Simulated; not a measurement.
C2H7AlO (SMILES [CH3][Al]([CH3])[OH]), singlet, at a GFN2-xTB geometry (such geometries of metal compounds can be far from the true shape). Base run: PBE0/6-311G** run with an electronic-structure code.

Geometry (Å):
```xyz
11

Al     0.0437    -0.0107     0.0295
C     -1.4475    -1.3420     0.0474
H     -1.1187    -2.3146    -0.3285
H     -2.3019    -1.0344    -0.5570
H     -1.8139    -1.5160     1.0627
C      0.0145     1.6936    -1.0148
H      0.8581     1.7505    -1.7079
H      0.0995     2.5647    -0.3596
H     -0.8962     1.8192    -1.6020
O      1.3817    -0.3390     0.9328
H      2.1500    -0.5276     1.4514
```
All else is at the program's defaults.

Each row names what was changed in the base input (with any setting that the change needs).

| change | basis functions | E (Eh) |
|---|---|---|
| base | 123 | -397.89175 |
| basis = STO-3G | 31 | -392.91485 |
| basis = 6-31G | 54 | ? |
| basis = pcseg-0 | 54 | ? |
| basis = def2-SV(P) | 74 | -397.62366 |
| basis = 6-31G* | ? | ? |
| basis = cc-pVDZ | 95 | -397.83782 |
| basis = cc-pV(D+d)Z | 100 | -397.84905 |
| basis = def2-SVPD | 143 | -397.66553 |
| basis = aug-cc-pVDZ | ? | ? |
| basis = pcseg-2 | 222 | -397.92520 |
| basis = cc-pVTZ | 222 | -397.91489 |
| basis = pc-2 | 222 | -397.92975 |

Question: Fill in the missing entries.

Answer: 
- basis = 6-31G, E (Eh): -397.77201
- basis = pcseg-0, E (Eh): -397.15779
- basis = 6-31G*, basis functions: 78
- basis = 6-31G*, E (Eh): -397.81460
- basis = aug-cc-pVDZ, basis functions: 159
- basis = aug-cc-pVDZ, E (Eh): -397.85755

Totals compare only among sets that treat the same electrons; sets with core potentials leave the core out.
